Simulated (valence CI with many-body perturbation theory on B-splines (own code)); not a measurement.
# Fm36+ in brief

Calculated by relativistic CI+MBPT: four valence electrons over a frozen Dirac-Fock core [Kr] 4d10 4f14, a basis of 11 s, 11 p, 10 d, 8 f, 5 g, 2 h functions for each j, with the one-electron correlation potential Σ1, the two-electron term Σ2, the three-electron term Σ3, Breit, model QED; selected CI, second order for the rest, scaled by the run's own slope (own B-spline code, finite nucleus).

The last digits are not significant, and no measured levels were compared; by estimate large intervals hold to a few tenths of a per cent, small ones and those within an open d or f shell to about a per cent. The list stops below the first excitations out of the core.

Levels are named by their leading jj configuration (3d3/2^4 stands for four electrons in 3d with j = 3/2), which in mixed levels can hold well under half, so a name can repeat and another be missing.

Rates and lifetimes use the calculated energies. Strong lines usually hold to 10 to 20 %, long lifetimes can be off by a factor of two.

Question: What is the ground level?

Answer: (5s^2 5p1/2^2) J=0, composition 68 % 5s²5p² ³P + 31 % 5s²5p² ¹S.

Question: What is the ionisation energy?

Answer: 1387.6 eV; NIST lists 1370 ± 70 eV (theoretical).

Question: Name the longest-lived excited levels whose lifetime is computed, and their main decay.

Answer: (5s^2 5p1/2 5p3/2) J=2 at 997110 cm⁻¹ lives 527 ns, mostly by E2 to (5s^2 5p1/2^2) J=0; (5s^2 5p1/2 5p3/2) J=1 at 972940 cm⁻¹ lives 95.8 ns, mostly by M1 to (5s^2 5p1/2^2) J=0.

Question: Where does the other parity begin?

Answer: At (5s 5p1/2^2 5p3/2) J=2, 1649400 cm⁻¹.

Question: Among levels below 2016300 cm⁻¹, which E1 lines absorb most strongly from the ground level?

Answer: to (5s 5p1/2^2 5p3/2) J=1 at 5.781 nm, f = 1.10.

Question: How well does LS coupling describe the low levels?

Answer: Among the lowest 6 levels the leading LS term, summed over configurations, holds 63 % on average. For single configurations the figures are 63 % in LS and 99 % in jj coupling. Terms mix most in the J = 1 level at 1729700 cm⁻¹, where the leading one holds 33 %.

Time and hardware: a run of the calculation behind this needed 1.8 min of wall time on one thread of Arm Neoverse V1. The host was shared with other jobs, which can slow a run.
